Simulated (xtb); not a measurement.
xtb input (GFN2-xTB):

```bash
xtb mol.xyz --gfn 2 --sp --chrg 1 --uhf 1
```
mol.xyz:
```
3

Si    -0.87920555    -0.78195471     1.06171613
H     -1.89911641    -1.21899959     0.01694135
Br     0.40594269     0.34761045    -0.42517049
```

Output:

```
-----------------------------------------------------------
     |                   =====================                   |
     |                           x T B                           |
     |                   =====================                   |
     |                         S. Grimme                         |
     |          Mulliken Center for Theoretical Chemistry        |
     |                    University of Bonn                     |
      -----------------------------------------------------------

   xtb is free software: you can redistribute it and/or modify it under
   the terms of the GNU Lesser General Public License as published by
   the Free Software Foundation, either version 3 of the License, or
   (at your option) any later version.

   xtb is distributed in the hope that it will be useful,
   but WITHOUT ANY WARRANTY; without even the implied warranty of
   MERCHANTABILITY or FITNESS FOR A PARTICULAR PURPOSE.  See the
   GNU Lesser General Public License for more details.

   Cite this work as:
   * C. Bannwarth, E. Caldeweyher, S. Ehlert, A. Hansen, P. Pracht,
     J. Seibert, S. Spicher, S. Grimme, WIREs Comput. Mol. Sci., 2020, 11,
     e01493. DOI: 10.1002/wcms.1493

   for GFN2-xTB:
   * C. Bannwarth, S. Ehlert and S. Grimme., J. Chem. Theory Comput., 2019,
     15, 1652-1671. DOI: 10.1021/acs.jctc.8b01176
   for GFN1-xTB:
   * S. Grimme, C. Bannwarth, P. Shushkov, J. Chem. Theory Comput., 2017,
     13, 1989-2009. DOI: 10.1021/acs.jctc.7b00118
   for GFN0-xTB:
   * P. Pracht, E. Caldeweyher, S. Ehlert, S. Grimme, ChemRxiv, 2019, preprint.
     DOI: 10.26434/chemrxiv.8326202.v1
   for GFN-FF:
   * S. Spicher and S. Grimme, Angew. Chem. Int. Ed., 2020, 59, 15665-15673.
     DOI: 10.1002/anie.202004239

   for ALPB and GBSA implicit solvation:
   * S. Ehlert, M. Stahn, S. Spicher, S. Grimme, J. Chem. Theory Comput.,
     2021, 17, 4250-4261. DOI: 10.1021/acs.jctc.1c00471

   for ddCOSMO and CPCM-X implicit solvation:
   * M. Stahn, S. Ehlert, S. Grimme, J. Phys. Chem. A,
     2023, XX, XXXX-XXXX. DOI: 10.1021/acs.jpca.3c04382

   for DFT-D4:
   * E. Caldeweyher, C. Bannwarth and S. Grimme, J. Chem. Phys., 2017,
     147, 034112. DOI: 10.1063/1.4993215
   * E. Caldeweyher, S. Ehlert, A. Hansen, H. Neugebauer, S. Spicher,
     C. Bannwarth and S. Grimme, J. Chem. Phys., 2019, 150, 154122.
     DOI: 10.1063/1.5090222
   * E. Caldeweyher, J.-M. Mewes, S. Ehlert and S. Grimme, Phys. Chem. Chem. Phys.
     2020, 22, 8499-8512. DOI: 10.1039/D0CP00502A

   for sTDA-xTB:
   * S. Grimme and C. Bannwarth, J. Chem. Phys., 2016, 145, 054103.
     DOI: 10.1063/1.4959605

   in the mass-spec context:
   * V. Asgeirsson, C. Bauer and S. Grimme, Chem. Sci., 2017, 8, 4879.
[...]
         7                         -0.5572704             -15.1641 (LUMO)
         8                         -0.4975088             -13.5379
         9                         -0.4307331             -11.7208
        10                         -0.3747212             -10.1967
        11                         -0.3536860              -9.6243
       ...                                ...                  ...
        19                          0.5377829              14.6338
      -------------------------------------------------------------
                  HL-Gap            0.0767495 Eh            2.0885 eV
             Fermi-level           -0.6243974 Eh          -16.9907 eV

 SCC (total)                   0 d,  0 h,  0 min,  0.004 sec
 SCC setup                      ...        0 min,  0.000 sec (  3.421%)
 Dispersion                     ...        0 min,  0.000 sec (  2.422%)
 classical contributions        ...        0 min,  0.000 sec (  0.662%)
 integral evaluation            ...        0 min,  0.000 sec ( 11.940%)
 iterations                     ...        0 min,  0.002 sec ( 61.369%)
 molecular gradient             ...        0 min,  0.001 sec ( 16.762%)
 printout                       ...        0 min,  0.000 sec (  3.036%)

         :::::::::::::::::::::::::::::::::::::::::::::::::::::
         ::                     SUMMARY                     ::
         :::::::::::::::::::::::::::::::::::::::::::::::::::::
         :: total energy              -5.814281833262 Eh    ::
         :: gradient norm              0.038653939820 Eh/a0 ::
         :: HOMO-LUMO gap              2.088460982175 eV    ::
         ::.................................................::
         :: SCC energy                -5.824968685285 Eh    ::
         :: -> isotropic ES            0.132324516389 Eh    ::
         :: -> anisotropic ES         -0.003570387180 Eh    ::
         :: -> anisotropic XC         -0.005811600806 Eh    ::
         :: -> dispersion             -0.001114051141 Eh    ::
         :: repulsion energy           0.010686852022 Eh    ::
         :: add. restraining           0.000000000000 Eh    ::
         :: total charge               1.000000000010 e     ::
         :::::::::::::::::::::::::::::::::::::::::::::::::::::

           -------------------------------------------------
          |                Property Printout                |
           -------------------------------------------------

    * Orbital Energies and Occupations

         #    Occupation            Energy/Eh            Energy/eV
      -------------------------------------------------------------
         1        2.0000           -1.0718306             -29.1660
         2        2.0000           -0.9238723             -25.1398
         3        2.0000           -0.7018880             -19.0993
         4        2.0000           -0.6771712             -18.4268
         5        2.0000           -0.6722846             -18.2938
         6        1.0000           -0.6340200             -17.2526 (HOMO)
         7                         -0.5572704             -15.1641 (LUMO)
         8                         -0.4975088             -13.5379
         9                         -0.4307331             -11.7208
        10                         -0.3747212             -10.1967
        11                         -0.3536860              -9.6243
Note: The following floating-point exceptions are signalling: IEEE_DENORMAL
normal termination of xtb
        12                         -0.3280834              -8.9276
        13                         -0.2444474              -6.6518
        14                         -0.1991018              -5.4178
        15                         -0.1988808              -5.4118
        16                         -0.1511004              -4.1117
        17                         -0.1459655              -3.9719
       ...                                ...                  ...
        19                          0.5377829              14.6338
      -------------------------------------------------------------
                  HL-Gap            0.0767495 Eh            2.0885 eV
             Fermi-level           -0.6243974 Eh          -16.9907 eV

     #   Z          covCN         q      C6AA      α(0)
     1  14 Si       1.720     0.671   172.517    27.919
     2   1 H        0.895     0.188     1.164     1.688
     3  35 Br       0.825     0.141   180.902    21.685

 Mol. C6AA /au·bohr⁶  :        751.579319
 Mol. C8AA /au·bohr⁸  :      48311.755061
 Mol. α(0) /au        :         51.291949

Wiberg/Mayer (AO) data.
largest (>0.10) Wiberg bond orders for each atom

 ---------------------------------------------------------------------------
     #   Z sym  total        # sym  WBO       # sym  WBO       # sym  WBO
 ---------------------------------------------------------------------------
     1  14 Si   2.431 --     3 Br   1.611     2 H    0.820
     2   1 H    0.939 --     1 Si   0.820     3 Br   0.119
     3  35 Br   1.730 --     1 Si   1.611     2 H    0.119
 ---------------------------------------------------------------------------

Topologies differ in total number of bonds
Writing topology from bond orders to xtbtopo.mol

molecular dipole:
                 x           y           z       tot (Debye)
 q only:       -1.682      -1.332       1.239
   full:       -1.984      -1.632       1.752       7.903
molecular quadrupole (traceless):
                xx          xy          yy          xz          yz          zz
 q only:        1.700       4.911      -1.051      -3.518      -3.117      -0.649
  q+dip:        1.492       5.306      -1.679      -3.231      -3.295       0.186
   full:        1.489       4.008      -0.457      -3.608      -2.841      -1.032

           -------------------------------------------------
          | TOTAL ENERGY               -5.814281833262 Eh   |
          | GRADIENT NORM               0.038653939820 Eh/α |
          | HOMO-LUMO GAP               2.088460982175 eV   |
           -------------------------------------------------

------------------------------------------------------------------------
------------------------------------------------------------------------
 total:
 SCF:
```
